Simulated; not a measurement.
Correlation energies from several functionals, in hartree. Species: Rf2+ [Rn] 5f14 7s2; Og [Rn] 5f14 6d10 7s2 7p6; Mn [Ar] 3d5 4s2. All-electron calculation, non-relativistic Kohn-Sham, PBE, spin-polarised, spherical densities, point nucleus. Program: a radial shooting solver on a logarithmic mesh with Libxc functionals. Every spin shell is full or empty, so the densities are truly spherical. Functionals are evaluated on that one density, not self-consistently.

functional,Rf2+,Og,Mn
PW92,-11.119,-12.886,-2.0527
VWN5,-11.163,-12.934,-2.0627
Wigner,-5.5505,-6.4050,-1.2141
Chachiyo,-11.010,-12.761,-2.0124
PBE,-6.6931,-7.8584,-1.0422
PBEsol,-7.4487,-8.7232,-1.2050
LYP,-5.7077,-6.5808,-1.0853
P86,-7.4936,-8.7845,-1.1917
AM05,-10.537,-12.236,-1.8799
OP (B88),-5.6234,-6.4979,-1.0370
TPSS,-6.6905,-7.8527,-1.0469
SCAN,-6.7678,-7.9069,-1.0584
r2SCAN,-6.7707,-7.9113,-1.0664
B95,-8.3982,-9.8547,-1.2340
Tao-Mo,-6.5757,-7.7220,-0.98264

Cost: 3 timed runs behind this took 0.15 to 0.34 s of wall time each, on one thread (processor not recorded).
